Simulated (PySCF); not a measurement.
**Electron correlation in Cu²⁺ (copper, charge +2)**

[Ar] 3d8 4s1, high-spin 4F determinant (an excited configuration). Calculation: PySCF 2.14, in dyall-av2z (16s12p7d2f, 101 functions); no relativity, point nucleus. Frozen: [Ar]; 9 electrons correlated; the 25 highest virtual orbitals of each spin left out.

```tsv
level	correlation energy (mhartree)
CCSD	-224.77
(T)	-3.17
CCSD(T)	-227.94
```

Diagnostics: T1 = 0.0064, D1 = 0.0132, largest double amplitude 0.015.

Cost of the coupled-cluster step: about 11 core-seconds, for 9 correlated electrons.
